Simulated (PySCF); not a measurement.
# Small edits and their spectra

Starting compound: SMILES F[C@H]1CCC[C@@](C)(F)C1, C₇H₁₂F₂.

$^{1}$H NMR (500 MHz, computed): δ 4.54 (m, 1H), 2.40 (m, 1H), 2.16 (m, 1H), 1.92 (m, 1H), 1.79 (m, 1H), 1.78 (m, 1H), 1.65 (m, 1H), 1.41 (m, 1H), 1.35 (m, 3H), 1.10 (m, 1H). $^{13}$C{$^{1}$H} NMR (computed): δ 96.3 (C), 93.2 (CH), 48.6 (CH2), 40.4 (CH2), 36.5 (CH2), 26.5 (CH3), 23.3 (CH2).

Computed data (PySCF 2.14): σ from GIAO-PBE0/pcSseg-1, geometry: GFN2-xTB. Averaged over atoms made equivalent by symmetry, fast rotation or ring inversion, no solvent model, relativity neglected, one computed conformer.

Referencing at the same level of theory: $^{1}$H (σ = 31.72 ppm) and $^{13}$C (σ = 186.93 ppm) vs TMS. Splittings of carbon signals by F and P are missing where no couplings were computed. Where no couplings were computed, multiplicities follow the n + 1 count of equivalent neighbours, and m marks all less simple cases (inequivalent or close neighbours, rings, F or P nearby). Shifts are as computed. Against solution values, carbons near 30 ppm lie about +3 ppm off and those near 130 ppm about +5 ppm. Of 1309 compounds with measured shifts, 239 miss one by over three times the rms of a fit or turn the order of signals round; such compounds aren't used in these exercises.

Q: What are the spectra after this edit: C replaced by Si, giving `C[C@@]1(F)CCC[Si@H](F)C1`?

A: $^{1}$H NMR (500 MHz, computed): δ 5.27 (m, 1H), 1.99 (m, 1H), 1.93 (m, 1H), 1.78 (m, 1H), 1.70 (m, 1H), 1.52 (m, 1H), 1.26 (m, 3H), 1.16 (m, 1H), 1.16 (m, 1H), 0.81 (m, 1H). $^{13}$C{$^{1}$H} NMR (computed): δ 97.1 (C), 44.0 (CH2), 31.6 (CH2), 29.0 (CH3), 22.0 (CH2), 15.4 (CH2).

Q: What are the spectra after this edit: C replaced by Si, giving `C[C@@]1(F)C[C@@H](F)CC[SiH2]1`?

A: $^{1}$H NMR (500 MHz, computed): δ 4.95 (m, 1H), 4.02 (m, 1H), 3.89 (m, 1H), 2.58 (m, 1H), 2.56 (m, 1H), 1.56 (m, 1H), 1.53 (m, 3H), 1.52 (m, 1H), 1.09 (m, 1H), 1.06 (m, 1H). $^{13}$C{$^{1}$H} NMR (computed): δ 94.0 (CH), 93.8 (C), 50.8 (CH2), 35.0 (CH2), 28.7 (CH3), 5.7 (CH2).

Time and hardware: 3 timed runs behind this (PBE0/pcSseg-1 NMR shielding; inputs of 21 atoms) needed 43 to 84 s of wall time each, on one thread of Arm Neoverse N1 or Arm Neoverse V1. The hosts were shared, so the times are rough.
